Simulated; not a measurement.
Consider the redistribution: `OCO[SiH2]S` + `O[SiH2]OCF` → `OCO[SiH2]F` + `O[SiH2]OCS`.

Gas-phase electronic energies from the program, PBE0-D4/def2-TZVP geometries. CCSD(T)/CBS is the MP2 limit (def2-TZVPP, def2-QZVPP) plus CCSD(T) − MP2 in def2-TZVPP, frozen cores. DFT in def2-TZVPP. One conformer a species, not always the lowest.

Question: Is it downhill or uphill in electronic energy at CCSD(T)/CBS, and by how much? (An estimate is asked.)

Answer: The calculation gave: Downhill: ΔE = -97.7 kJ/mol.

Question: What do these levels give: PBE-D4, r2SCAN-D4, PBE0-D4, PBE, MP2/CBS(def2), CCSD/CBS(def2)? (Best estimate.)

Answer: Computed: PBE-D4 -84.4, r2SCAN-D4 -89.8, PBE0-D4 -85.1, PBE -83.7, MP2/CBS(def2) -103.2, CCSD/CBS(def2) -97.7 kJ/mol.

Largest T1 diagnostic among the species: 0.012.

In def2-TZVPP, CCSD(T) changes the Hartree–Fock value by −3.6 kJ/mol (the triples alone add −0.0 kJ/mol) and MP2 changes it by −9.1 kJ/mol.

Wall-clock times of runs on species here: CCSD(T)/def2-TZVPP single point (4 runs), 2 to 3.5 min each. They ran on 4 threads of various Arm Neoverse processors. Shared hosts; development build.
